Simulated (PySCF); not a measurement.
Job file and geometry (Å, from GFN2-xTB) of an NMR shielding run on SMILES CC[P+](C)(C)[AlH3-], C4H14AlP, GIAO PBE0/pcSseg-1 NMR shielding, non-relativistic, gas phase (PySCF 2.14.0, density-fitted response routines); density fitting, a coarse starting grid and PySCF grid level 2 are the driver's defaults:

```
$ OMP_NUM_THREADS=1 python probes_run.py task.json out

{"job": {"kind": "nmr", "xc": "PBE0", "basis": "pcSseg-1"}, "charge": 0, "multiplicity": 1}
C      1.036341     1.917918     0.154261
C     -0.332631     1.378649    -0.239209
P     -0.321646    -0.461374    -0.163082
C     -2.019559    -0.862629    -0.744855
C     -0.476906    -0.785695     1.632417
Al     1.904001    -1.279322    -0.934206
H      1.082579     2.996513     0.015781
H      1.802771     1.447919    -0.465303
H      1.256375     1.694993     1.196019
H     -1.122372     1.781892     0.403114
H     -0.556589     1.654789    -1.273562
H     -2.199081    -1.926771    -0.602616
H     -2.763605    -0.289493    -0.193503
H     -2.095966    -0.636873    -1.806539
H      0.473328    -0.559363     2.112299
H     -0.687539    -1.844335     1.775752
H     -1.272688    -0.189338     2.077518
H      2.066972    -0.353401    -2.195694
H      2.676134    -0.881061     0.382372
H      1.544933    -2.792341    -1.133999
```

Question: What does the program print?

Answer: 
```
coarse grid: 16272 points
cycle   1  E = -744.0577961118  dE =  1.257e-01  |g| = 4.202e-01  |ddm| = 3.724e+00
cycle   2  E = -744.0610954843  dE = -3.299e-03  |g| = 4.251e-01  |ddm| = 7.253e-01
cycle   3  E = -744.1057542091  dE = -4.466e-02  |g| = 3.984e-02  |ddm| = 3.493e-01
cycle   4  E = -744.1062096638  dE = -4.555e-04  |g| = 1.390e-02  |ddm| = 7.036e-02
cycle   5  E = -744.1062602813  dE = -5.062e-05  |g| = 4.454e-03  |ddm| = 1.950e-02
cycle   6  E = -744.1062650965  dE = -4.815e-06  |g| = 1.169e-03  |ddm| = 5.001e-03
final grid: 143856 points
cycle   7  E = -744.1419439645  dE = -3.372e-05  |g| = 8.807e-03  |ddm| = 3.168e-02
cycle   8  E = -744.1419375725  dE =  6.392e-06  |g| = 1.016e-02  |ddm| = 1.370e-02
cycle   9  E = -744.1419633995  dE = -2.583e-05  |g| = 3.225e-04  |ddm| = 7.607e-03
cycle  10  E = -744.1419634251  dE = -2.562e-08  |g| = 1.181e-04  |ddm| = 5.855e-04
cycle  11  E = -744.1419634284  dE = -3.303e-09  |g| = 3.440e-05  |ddm| = 1.312e-04
cycle  12  E = -744.1419634287  dE = -2.824e-10  |g| = 7.083e-06  |ddm| = 3.396e-05
converged SCF energy = -744.1419634287

GIAO shielding tensors (ppm)
atom      isotropic    diamagn.    paramagn.     s11        s22        s33       span
  0 C      174.146     249.146     -74.999    165.430    174.599    182.411     16.981
  1 C      158.755     256.418     -97.663    147.396    156.473    172.397     25.001
  2 P      369.255     970.862    -601.608    346.081    354.206    407.478     61.397
  3 C      172.573     254.453     -81.880    162.676    166.133    188.910     26.234
  4 C      172.055     256.003     -83.948    157.415    168.316    190.434     33.019
  5 Al     451.829     795.606    -343.777    434.768    449.695    471.025     36.257
  6 H       30.295      28.978       1.318     25.115     27.198     38.574     13.459
  7 H       29.632      31.155      -1.523     23.555     30.010     35.330     11.775
  8 H       30.680      31.866      -1.186     25.963     29.998     36.079     10.116
  9 H       30.368      33.885      -3.518     26.001     29.387     35.715      9.714
 10 H       30.059      33.726      -3.667     25.285     28.981     35.912     10.628
 11 H       30.407      30.936      -0.529     25.592     27.516     38.114     12.521
 12 H       30.537      31.849      -1.312     26.202     28.579     36.830     10.628
 13 H       30.340      31.365      -1.025     25.592     27.589     37.839     12.247
 14 H       29.926      32.670      -2.744     25.143     28.227     36.407     11.265
 15 H       30.360      31.803      -1.442     26.147     27.508     37.426     11.279
 16 H       30.843      32.658      -1.814     26.711     28.204     37.616     10.905
 17 H       27.848      29.712      -1.864     24.589     26.894     32.060      7.471
 18 H       27.863      30.020      -2.157     24.743     27.556     31.290      6.547
 19 H       27.974      29.479      -1.505     24.712     26.562     32.648      7.936
```

Size and cost of the density-fitted run: 186 basis functions, 25 s wall time on 1 thread of an Intel Xeon 6975P-C, shared host; peak memory 0.89 GiB.
